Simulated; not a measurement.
Consider the redistribution: `FC(F)[SiH2][SiH3]` + `C[SiH2][SiH2][AlH2]` → `[AlH2][SiH2][SiH2][SiH3]` + `C[SiH2]C(F)F`.

Program: an electronic-structure code. Geometries: PBE0-D4/def2-TZVP. ΔE: electronic, gas phase. CBS: MP2 limit from def2 TZ/QZ plus the TZ coupled-cluster correction, frozen cores. Functionals use def2-TZVPP. B3LYP here is the variant with VWN-RPA as its local correlation; programs differ in this. Each species was taken in one conformer, which may not be the lowest. Close contacts that the SMILES don't draw, and that count in the energies: H···Al 2.01 Å in `[AlH2][SiH2][SiH2][SiH3]`.

```tsv
level	ΔE (kJ/mol)
B3LYP-D4	-18.4
r2SCAN	-25.1
HF/CBS(def2)	1.8
MP2/CBS(def2)	-23.5
```

Problem. What does CCSD(T)/CBS give? (Best estimate.)

Solution. Computed: -22.0 kJ/mol. The listed levels differ from it by 3.6, -3.1, 23.8, -1.5 kJ/mol.

Largest T1 diagnostic among the species: 0.014.

In def2-TZVPP, CCSD(T) changes the Hartree–Fock value by −22.3 kJ/mol (the triples alone add −3.7 kJ/mol) and MP2 changes it by −23.8 kJ/mol. The D4 term adds −7.5 kJ/mol with B3LYP and −3.7 kJ/mol with PBE0; it sums over pairs of atoms, weighted by their polarisabilities, and B3LYP, whose exchange is more repulsive, gets the larger term.

CCSD(T)/CBS has its own doubt, a few kJ/mol and more with outer-core shells, so smaller differences from it don't rank the levels.

Wall-clock times of runs on species here (11 to 13 atoms): PBE0-D4/def2-TZVPP single point (4 runs), 2.1 to 5.5 s each; B3LYP-D4/def2-TZVPP single point (4 runs), 3.3 to 8.5 s each; CCSD(T)/def2-TZVPP single point (4 runs), 82 s to 2.9 min each; PBE0-D4/def2-TZVP vibrational analysis, 4 min. They ran on 4 threads of Arm Neoverse V1 or Intel Xeon at 2.6 GHz. The hosts were shared with other jobs. The program was a development build.
